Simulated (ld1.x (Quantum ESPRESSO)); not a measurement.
# BLYP TM dataset for plutonium (Pu), fully relativistic all-electron reference.

ld1.x (Quantum ESPRESSO) 7.5 input, shortened:

```
&input
   title='Pu', zed=94., rel=2, dft='BLYP', iswitch=3,
   config='[Rn] 5f6 6d0 7s0 7p0', rel_dist='average'
 /
 &inputp
   pseudotype=2, tm=.true., lloc=0,
   nlcc=.true., new_core_ps=.true., rcore=0.70
 /
4
6P  2  1   6.00   0.00  2.65  2.65  0.0
5D  3  2  10.00   0.00  1.40  1.40  0.0
5F  4  3   6.00   0.00  0.95  0.95  0.0
6S  1  0   2.00   0.00  1.60  1.60  0.0
 &test
   configts(1)='5d10 5f6 6s2 6p6 6d0 7s0 7p0'
 /
```

Open shells are filled in proportion to 2j + 1 (rel_dist='average').

All-electron outer shells of the reference configuration (BLYP, scalar-relativistic, ld1.x):

```csv
shell,level (eV),outermost node (bohr),outermost maximum (bohr)
5s,-350.49,0.36,0.61
5p,-236.05,0.39,0.67
5d,-119.03,0.41,0.76
6s,-62.29,0.75,1.29
6p,-35.58,0.85,1.56
5f,-15.06,0.42,0.99
7s,-14.79,1.68,3.18
6d,-13.18,1.03,2.30
7p,-9.90,2.11,4.08
```

Results:

- Largest excitation error: -552 meV (all-electron minus pseudo) for 5d10 5f6 6s2 6p6 6d1 7s0 7p0, out of 7 test configurations

An occupied level of the Bessel-basis test differs from the generator's by 1.45 Ry, so cutoffs and ghosts were not judged.

Generation and tests took about 4.6 s on one core of a shared server CPU.
